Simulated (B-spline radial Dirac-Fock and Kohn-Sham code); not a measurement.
## Cf⁴⁺: non-radiative channels of the 3s vacancy

System: californium as Cf⁴⁺ in the configuration [Rn] 5f8, inside a Watson sphere of charge -4 and radius 2.7 Å (a model of the Madelung potential; inside it an electron's potential energy is raised by 21.3 eV).

The run's input, task.json:

```json
{"items": [{
  "Z": 98,
  "q": 4,
  "cfg": [[1, 0, 2], [2, 0, 2], [2, 1, 6], [3, 0, 2], [3, 1, 6], [3, 2, 10], [4, 0, 2], [4, 1, 6], [4, 2, 10], [4, 3, 14], [5, 0, 2], [5, 1, 6], [5, 2, 10], [5, 3, 8], [6, 0, 2], [6, 1, 6]],
  "A": 251,
  "rrms": 5.8435,
  "watson": [-4, 2.7],
  "do": ["binding", "quiet", "decay"],
  "holes": ["K", "L1", "L2", "L3", "M1", "M2", "M3", "M4", "M5", "N1", "N2", "N3", "N4", "N5", "N6", "N7"]
}]}
```

Run with: `python xray_run.py task.json out`

Method: one-electron (LDA, Dirac) transition rates at Dirac-Fock energies. Computed with a radial atomic solver. Kinetic energies are configuration averages from the vacuum level; the two-hole energies are estimated from single-hole states.

```tsv
transition	kinetic energy (eV)	width (meV)	share (%)
M1-M2O2	8.87	384	1.9
M1-M2O3	94.36	405	2.0
M1-M3N3	261.8	656	3.3
M1-M4N1	370.1	550	2.7
M1-M5N1	607.2	738	3.7
M1-M3N5	621.5	527	2.6
M1-M3N6	1016.9	4310	21.4
M1-M3N7	1034.5	5120	25.4
M1-M5N5	1498.3	330	1.6
M1-M5N7	1911.9	375	1.9
```

Coster-Kronig rates are the weakest part of this model and often come out 1.5 to 2.5 times too large. The listed channels hold 67 % of the non-radiative rate. Summed by principal shells, of 20.1 eV in all: MMN 73.1 %, MMO 16.1 %, MNN 6.6 %, MNO 2.0 %, MMP 1.9 %, MNP 0.2 %.
